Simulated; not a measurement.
The gradient vanishes at this geometry of [BF2]+ (point group D∞h).

```xyz
3

F     -1.2373    -0.0493     0.0270
B      0.0000     0.0000     0.0000
F      1.2373     0.0493    -0.0271
```
Charge +1, spin multiplicity 1.

Q: Minimum or saddle, according to PBE-D3(BJ)/def2-TZVP, restricted?

A: Minimum. Modes (cm⁻¹): 446, 446, 999, 2030. The finite-difference Hessian keeps the D3 coordination weights fixed.
